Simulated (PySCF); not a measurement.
**Rn⁵⁹⁺: fine-structure interval**

Rn⁵⁹⁺ [Ar] 3d9 [3d3/2^4 3d5/2^5, M_J = 5/2] → Rn⁵⁹⁺ [Ar] 3d9 [3d3/2^3 3d5/2^6, M_J = 3/2], as a difference of total energies. All numbers are calculated (PySCF 2.14, the two-component X2C-1e Hamiltonian, in an uncontracted even-tempered set (15 s from 18 bohr⁻², ratio 2.8; 13 p from 24 bohr⁻², ratio 2.8; 8 d from 24 bohr⁻², ratio 2.8; 3 f from 85 bohr⁻², ratio 3)). Correlated levels: [Ne] frozen; the 72 highest virtual spinors dropped. "Screened" scales the spin-orbit matrix elements by Boettger's factors to mimic the two-electron term; Breit and QED terms are absent.

| method | fine-structure interval (cm⁻¹) |
| --- | --- |
| GHF (screened spin-orbit) | 1133200 |
| GMP2 (screened spin-orbit) | 1132500 |
| GHF (bare spin-orbit) | 1284600 |
